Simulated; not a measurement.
Input (PBE0/def2-TZVP):

Input:
```yaml
crystal:
  periodic: [false, false, false]
  atoms:
    - {symbol: Ti, position_ang: [-0.14204594, -0.27513612, -0.22781313]}
    - {symbol: O, position_ang: [1.25804129, 0.57469520, -0.58656583]}
    - {symbol: O, position_ang: [-0.86741496, 0.18192914, 1.21305193]}
basis:
  gaussian:
    orbitals: def2-TZVP
hamiltonian:
  xc: {name: PBE0}
total_charge: -1
magnetization: {spin_polarized: true, initial_magnetization: 1}
```

Output:

```
Functional definition: PBE0
integrals: 0.03 GiB planned
768 factors; their error is unknown
mean field: 0.43 GiB planned
mean field evaluation 1: about -27199.6918 eV, gradient 2.9e1 eV
mean field evaluation 2: about -27038.1900 eV, gradient 2.4e2 eV
mean field evaluation 4: about -27202.9733 eV, gradient 5.9e0 eV
mean field evaluation 8: about -27203.1089 eV, gradient 5.7e-2 eV
mean field evaluation 16: about -27203.2427 eV, gradient 1.8e-3 eV
mean field -27203.24269560 eV, -999.7007300432 hartree, gradient 1.2e-5 eV, S^2 0.754568; 2 other end points of the search recorded, 0 dependent functions left out
reference -27203.24272925 eV, -999.7007312797 hartree; 20, 19 occupied and 87, 88 virtual orbitals, 768 factors
Total energy: -27203.24272925 eV, -999.7007312797 hartree
```

The spin state was set by rule; other spins were not relaxed.
